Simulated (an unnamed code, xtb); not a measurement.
One start, two levels: Al(Me)3 (intended: SMILES [CH3][Al]([CH3])[CH3]), torsions set: C2-Al1-C6-H7 = 0 deg, C2-Al1-C10-H11 = 0 deg.

```xyz
13

Al     0.0017     0.0000     0.0085
C      1.3681    -1.3856     0.4533
H      1.8343    -1.8171    -0.4384
H      0.9371    -2.2276     1.0090
H      2.1883    -0.9899     1.0625
C     -1.9204    -0.5063    -0.1727
H     -2.0838    -1.5756    -0.0023
H     -2.3186    -0.2981    -1.1719
H     -2.5630     0.0224     0.5403
C      0.5534     1.8952    -0.2776
H      1.6336     2.0372    -0.1607
H      0.0781     2.5847     0.4279
H      0.2914     2.2605    -1.2779
```
Charge 0, spin multiplicity 1.

With GFN2-xTB in xtb the first stationary point (minimum) lies 0.17 kcal/mol below the start; the intended bonds are there; point group C3h.

Task: What does B3LYP (VWN5)/def2-TZVP, restricted (unnamed code) give from the same start?

Result: The same connectivity: the first stationary point (very flat minimum (lowest mode 11 cm⁻¹; its symmetry is not resolved)) lies 0.74 kcal/mol below the start; the intended bonds are there; point group C3.
Bond lengths (Å): Al1–C2 1.966, Al1–C6 1.966, Al1–C10 1.966, C2–H3 1.096, C2–H4 1.095, C2–H5 1.093, C6–H7 1.093, C6–H8 1.096, C6–H9 1.096, C10–H11 1.096, C10–H12 1.096, C10–H13 1.093; angles (°): C2–Al1–C6 120.0, C2–Al1–C10 120.0, C6–Al1–C10 120.0, Al1–C2–H3 110.8, Al1–C2–H4 111.2, Al1–C2–H5 113.5, H3–C2–H4 105.9, H3–C2–H5 107.5, H4–C2–H5 107.7, Al1–C6–H7 113.5, Al1–C6–H8 111.1, Al1–C6–H9 110.9, H7–C6–H8 107.6, H7–C6–H9 107.5 (the first ones only).  Bonds are judged by distance (1.2 times the sum of covalent radii, 1.32 for bridging hydrogen, 1.5 where pieces are held stiffly; atoms across a flat four-ring of two O, N, S or halogen bridges, and doubly bridged s-block atoms, are not joined).
